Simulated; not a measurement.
A set of 12 reactions (redistribution), with CCSD(T)/CBS values in kJ/mol:

| reaction | ΔE |
| --- | --- |
| `[OH][SnH2][O][SiH3]` + `[SiH3][NH][SbH2]` → `[OH][SnH2][NH][SiH3]` + `[SiH3][O][SbH2]` | 13.7 |
| `[OH][Al]([OH])[OH]` + `FB[SeH]` → `[OH][Al]([OH])[SeH]` + `OBF` | -58.3 |
| `OB[SiH2][AlH2]` + `B[SiH2]N` → `B[SiH2]BO` + `N[SiH2][AlH2]` | 10.4 |
| `O[CH2][Al]([F])[Cl]` + `O[SiH2][CH2][GeH2][OH]` → `O[CH2][AlH][Cl]` + `[OH][GeH2][CH2][SiH](O)F` | 22.2 |
| `[AlH2][NH][AlH2]` + `B[S][Al]([F])[F]` → `[F][Al]([F])[S][AlH2]` + `B[NH][AlH2]` | -79.9 |
| `[CH3][Cd][CH3]` + `[NH2][Ge][OH]` → `[CH3][Cd][NH2]` + `[CH3][Ge][OH]` | 67.3 |
| `[GeH3][SeH]` + `C[SiH](N)[AlH][Cl]` → `[Cl][AlH][GeH3]` + `C[SiH](N)[SeH]` | -56.0 |
| `[SiH3]O[Si]1(Cl)CO1` + `CO[SiH2]N` → `CO[Si]1(Cl)CO1` + `N[SiH2]O[SiH3]` | -0.2 |
| `OP[SiH2][SiH3]` + `[F][Al]([Cl])[SeH]` → `OP[SiH2][SeH]` + `[F][Al]([SiH3])[Cl]` | 48.3 |
| `[SiH3]O[Si]1(Cl)CO1` + `CC[SiH2]I` → `[SiH3]C[SiH2]I` + `CO[Si]1(Cl)CO1` | 145.8 |
| `[CH3][Ge]([CH3])([Cl])[SeH]` + `[CH3][Sn]([F])([F])[F]` → `[F][Sn]([F])([F])[SeH]` + `[CH3][Ge]([CH3])([CH3])[Cl]` | 4.6 |
| `OB([SiH3])N[SiH3]` + `OC(O)[SiH3]` → `OB(O)[SiH3]` + `OC([SiH3])N[SiH3]` | -14.2 |

Calculated with an electronic-structure code (gas phase, PBE0-D4/def2-TZVP geometries, no zero-point term in ΔE). CCSD(T)/CBS is the MP2 limit (def2-TZVPP, def2-QZVPP) plus CCSD(T) − MP2 in def2-TZVPP, frozen cores. This one scheme is used for every species. Functionals use def2-TZVPP. B3LYP here is the variant with VWN-RPA as its local correlation; programs differ in this. Elements past krypton have def2 core potentials. For Cd, Ge, I, Sb, Se, Sn outer-core shells are correlated without core-valence functions, which leaves a few kJ/mol of doubt a bond. Scalar relativity is left out up to krypton. Each species was taken in one conformer, which may not be the lowest. Close contacts that the SMILES don't draw, and that count in the energies: H···Al 1.92 Å in `B[S][Al]([F])[F]`; Al···F 1.99 Å in `[F][Al]([F])[S][AlH2]`.

Give the mean, mean absolute and largest difference (level minus CCSD(T)/CBS, kJ/mol) for: PBE-D4, B3LYP-D4, ωB97X-V, ωB97M-V, r2SCAN, PBE0, B3LYP, MP2/def2-TZVPP, SCS-MP2/def2-TZVPP, CCSD(T)/def2-TZVPP, MP2/def2-QZVPP, SCS-MP2/def2-QZVPP, HF/CBS(def2), CCSD/CBS(def2). (An estimate is asked.)

Computed: 
| level | mean | mean absolute | largest |
| --- | --- | --- | --- |
| PBE-D4 | -1.1 | 3.7 | -17.4 |
| B3LYP-D4 | -0.2 | 1.9 | 6.1 |
| ωB97X-V | -0.8 | 2.5 | 6.7 |
| ωB97M-V | -1.4 | 2.2 | -7.2 |
| r2SCAN | 0.2 | 1.9 | -5.9 |
| PBE0 | -1.1 | 3.1 | -10.2 |
| B3LYP | -0.2 | 2.3 | 7.5 |
| MP2/def2-TZVPP | 1.9 | 2.4 | 5.8 |
| SCS-MP2/def2-TZVPP | 1.7 | 2.1 | 4.7 |
| CCSD(T)/def2-TZVPP | 1.0 | 1.4 | 4.9 |
| MP2/def2-QZVPP | 1.2 | 2.2 | 4.7 |
| SCS-MP2/def2-QZVPP | 1.1 | 1.7 | 5.5 |
| HF/CBS(def2) | -0.9 | 5.7 | -17.5 |
| CCSD/CBS(def2) | -0.1 | 0.8 | -3.0 |

The largest T1 diagnostic in the set is 0.016, for `B[SiH2]BO` (customary mark 0.02).

CCSD(T)/CBS is a level of theory with its own doubt, and the functionals carry their triple-zeta basis error, so these figures describe this set and don't rank the functionals.

Wall times of runs on species here (5 to 14 atoms): PBE-D4/def2-TZVPP single point (46 runs), 0.95 to 14 s each on 2 to 4 threads, plus one NVIDIA H100 GPU for 3 of the runs; B3LYP-D4/def2-TZVPP single point (46 runs), 1.3 to 32 s each on 2 to 4 threads, plus one NVIDIA H100 GPU for 3 of the runs; wB97X-V/def2-TZVPP single point (46 runs), 2.7 to 41 s each on 2 to 4 threads, plus one NVIDIA H100 GPU for 3 of the runs; MP2/def2-QZVPP single point (43 runs), 5.5 to 37 s each on 2 to 4 threads, plus one NVIDIA H100 GPU for 4 of the runs; PBE0-D4/def2-TZVP relaxation (46 runs), 7.5 s to 2.4 min each on 2 to 4 threads, plus one NVIDIA H100 GPU for 5 of the runs; PBE0-D4/def2-TZVP vibrational analysis (32 runs), 29 s to 4 min each on 2 to 4 threads, plus one NVIDIA H100 GPU for one of the runs. They ran on various AMD EPYC, Arm Neoverse and Intel Xeon processors (where recorded). Some hosts and some GPUs were shared, and the program was a development build.
